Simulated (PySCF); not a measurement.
AlF$_{2}$I, singlet, geometry from GFN2-xTB (such geometries of metal compounds can be far from the true shape) (core potentials on I); PySCF with B3LYP/def2-SVP, IEF-PCM(dichloromethane).

Input for PySCF:
```python
from pyscf import gto, scf, dft, solvent

mol = gto.M(
    atom='''
Al   -1.040930    0.608828   -0.670889
F    -2.493726   -0.122361   -0.870635
F    -0.901223    2.108030   -1.317442
I     0.831823   -0.486524    0.536118
''',
    basis='def2-svp',
    ecp={'I': 'def2-svp'},
    charge=0,
    spin=0,
    verbose=4,
)

mf = dft.RKS(mol)
mf.xc = 'b3lyp'
mf = mf.PCM()
mf.with_solvent.method = 'IEF-PCM'
mf.with_solvent.eps = 8.93
mf.kernel()
mf.analyze()
```

What the program printed (banner, timings and long lists left out):

```
PySCF version 2.14.0

[INPUT] verbose = 4
[INPUT] num. atoms = 4
[INPUT] num. electrons = 56
[INPUT] charge = 0
[INPUT] spin (= nelec alpha-beta = 2S) = 0
[INPUT] symmetry False subgroup None
[INPUT] Mole.unit = angstrom
[INPUT] Symbol           X                Y                Z      unit          X                Y                Z       unit  Magmom
[INPUT]  1 Al    -1.040930000000   0.608828000000  -0.670889000000 AA   -1.967072614844   1.150518176967  -1.267796469983 Bohr   0.0
[INPUT]  2 F     -2.493726000000  -0.122361000000  -0.870635000000 AA   -4.712459169707  -0.231228778328  -1.645261704461 Bohr   0.0
[INPUT]  3 F     -0.901223000000   2.108030000000  -1.317442000000 AA   -1.703064647159   3.983599362367  -2.489604564999 Bohr   0.0
[INPUT]  4 I      0.831823000000  -0.486524000000   0.536118000000 AA    1.571917654114  -0.919397113028   1.013116190450 Bohr   0.0

nuclear repulsion = 225.891142647602
number of shells = 30
number of NR pGTOs = 145
number of NR cGTOs = 72
basis = def2-svp
ecp = {'I': 'def2-svp'}

******** <class 'pyscf.solvent._attach_solvent.PCMRKS'> ********
method = PCMRKS
initial guess = minao
damping factor = 0
level_shift factor = 0
DIIS = <class 'pyscf.scf.diis.CDIIS'>
diis_start_cycle = 1
diis_space = 8
diis_damp = 0
SCF conv_tol = 1e-09
SCF conv_tol_grad = None
SCF max_cycles = 50
direct_scf = True
direct_scf_tol = 1e-13
XC library pyscf.dft.libxc version 7.1.2
    S. Lehtola, C. Steigemann, M. J. T. Oliveira, and M. A. L. Marques,  SoftwareX 7, 1–5 (2018)
XC functionals = b3lyp
    P. J. Stephens, F. J. Devlin, C. F. Chabalowski, and M. J. Frisch,  J. Phys. Chem. 98, 11623 (1994)
radial grids:
    Treutler-Ahlrichs [JCP 102, 346 (1995); DOI:10.1063/1.469408] (M4) radial grids

becke partition: Becke, JCP 88, 2547 (1988); DOI:10.1063/1.454033
pruning grids: <function nwchem_prune>
grids dens level: 3
symmetrized grids: False
atomic radii adjust function: <function treutler_atomic_radii_adjust>
small_rho_cutoff = 0
******** <class 'pyscf.solvent.pcm.PCM'> (In testing) ********

WARN: PCM is an experimental feature. It is still in testing.
Features and APIs may be changed in the future.

lebedev_order = 29 (302 grids per sphere)
eps = 8.93
frozen = False
Set gradient conv threshold to 3.16228e-05
Initial guess from minao.
tot grids = 69664
PCM E_diel = -0.287602042690349
Solvent Energy = -0.287602042690349
init E= -709.11752600889
  HOMO = -0.566721188909141  LUMO = -0.309674916780274  gap/eV = 6.99459
PCM E_diel = -0.0320604294984595
Solvent Energy = -0.0320604294984595
cycle= 1 E= -738.377242481248  delta_E= -29.3  |g|= 2.99  |ddm|=  8.6
  HOMO = -0.0320741829357544  LUMO = 0.013546139223488  gap/eV = 1.24139
PCM E_diel = -0.204654088258998
Solvent Energy = -0.204654088258998
cycle= 2 E= -738.016010549037  delta_E= 0.361  |g|= 2.75  |ddm|= 7.73
  HOMO = -0.338304942786385  LUMO = -0.0352360192759512  gap/eV = 8.24693
PCM E_diel = -0.0241259991413124
Solvent Energy = -0.0241259991413124
cycle= 3 E= -739.833596025284  delta_E= -1.82  |g|= 0.442  |ddm|= 4.13
  HOMO = -0.275956435355096  LUMO = -0.0627883202513288  gap/eV = 5.80060
PCM E_diel = -0.00853902708574819
Solvent Energy = -0.00853902708574819
cycle= 4 E= -739.899051333854  delta_E= -0.0655  |g|= 0.156  |ddm|= 0.979
  HOMO = -0.276347835249314  LUMO = -0.0517278055496801  gap/eV = 6.11222
PCM E_diel = -0.0108402345480489
Solvent Energy = -0.0108402345480489
cycle= 5 E= -739.906466681931  delta_E= -0.00742  |g|= 0.0523  |ddm|= 0.228
  HOMO = -0.282451251917653  LUMO = -0.0523155625001252  gap/eV = 6.26231
PCM E_diel = -0.0105680467572816
Solvent Energy = -0.0105680467572816
cycle= 6 E= -739.907000609503  delta_E= -0.000534  |g|= 0.0165  |ddm|= 0.0611
  HOMO = -0.282978875016485  LUMO = -0.0529839742900225  gap/eV = 6.25848
PCM E_diel = -0.010545339068041
Solvent Energy = -0.010545339068041
cycle= 7 E= -739.907051673989  delta_E= -5.11e-05  |g|= 0.00157  |ddm|= 0.0145
  HOMO = -0.282968035430423  LUMO = -0.0527880893158222  gap/eV = 6.26352
PCM E_diel = -0.0105629981780551
Solvent Energy = -0.0105629981780551
cycle= 8 E= -739.907052444768  delta_E= -7.71e-07  |g|= 0.000171  |ddm|= 0.00218
  HOMO = -0.282939630639303  LUMO = -0.0527812818203781  gap/eV = 6.26293
PCM E_diel = -0.0105616788643723
Solvent Energy = -0.0105616788643723
cycle= 9 E= -739.907052455467  delta_E= -1.07e-08  |g|= 1.92e-05  |ddm|= 0.000289
  HOMO = -0.282938915504952  LUMO = -0.0527839404784536  gap/eV = 6.26284
PCM E_diel = -0.0105613796212602
Solvent Energy = -0.0105613796212602
cycle= 10 E= -739.907052455595  delta_E= -1.29e-10  |g|= 2.13e-06  |ddm|= 4.08e-05
  HOMO = -0.282939285850483  LUMO = -0.052783668041069  gap/eV = 6.26285
PCM E_diel = -0.0105614433172374
Solvent Energy = -0.0105614433172374
Extra cycle  E= -739.907052455597  delta_E= -1.36e-12  |g|= 1.61e-06  |ddm|= 6.03e-06
converged SCF energy = -739.907052455597
**** SCF Summaries ****
Total Energy =                        -739.907052455596840
Nuclear Repulsion Energy =             225.891142647602180
One-electron Energy =                -1584.343733752528351
Two-electron Energy =                  618.556100092646489
Two-electron Coulomb Energy =          680.646923359190168
DFT Exchange-Correlation Energy =      -62.090823266543637
HOMO-LUMO gap [eV] =                     6.262853360883554
**** MO energy ****
MO #1   energy= -56.107474540369   occ= 2
MO #2   energy= -24.6661102878198  occ= 2
MO #3   energy= -24.6660702370271  occ= 2
MO #4   energy= -6.84771273253473  occ= 2
MO #5   energy= -4.8709719168252   occ= 2
MO #6   energy= -4.86217856709033  occ= 2
MO #7   energy= -4.86140971135614  occ= 2
MO #8   energy= -4.2066077493286   occ= 2
MO #9   energy= -2.76557107501696  occ= 2
MO #10  energy= -2.76114504585331  occ= 2
MO #11  energy= -2.76102746105903  occ= 2
MO #12  energy= -1.91952131264469  occ= 2
MO #13  energy= -1.91665416503844  occ= 2
MO #14  energy= -1.91601464524733  occ= 2
MO #15  energy= -1.90840409915626  occ= 2
MO #16  energy= -1.90838739764815  occ= 2
MO #17  energy= -1.14191975121337  occ= 2
MO #18  energy= -1.13293095210034  occ= 2
MO #19  energy= -0.702389577748811 occ= 2
MO #20  energy= -0.489281302139877 occ= 2
MO #21  energy= -0.453820968160934 occ= 2
MO #22  energy= -0.432638701431611 occ= 2
MO #23  energy= -0.428900561190876 occ= 2
MO #24  energy= -0.412771588564957 occ= 2
MO #25  energy= -0.406271761207165 occ= 2
MO #26  energy= -0.351705600411295 occ= 2
MO #27  energy= -0.286512837318    occ= 2
MO #28  energy= -0.282939285850483 occ= 2
MO #29  energy= -0.052783668041069 occ= 0
MO #30  energy= -0.0142011125856756 occ= 0
MO #31  energy= 0.0628967401802661 occ= 0
MO #32  energy= 0.0825508590038601 occ= 0
MO #33  energy= 0.12479302832796   occ= 0
MO #34  energy= 0.275511113782594  occ= 0
MO #35  energy= 0.286112911339446  occ= 0
MO #36  energy= 0.310452806464355  occ= 0
Dipole moment(X, Y, Z, Debye):  0.61728, -0.36126,  0.39811
```
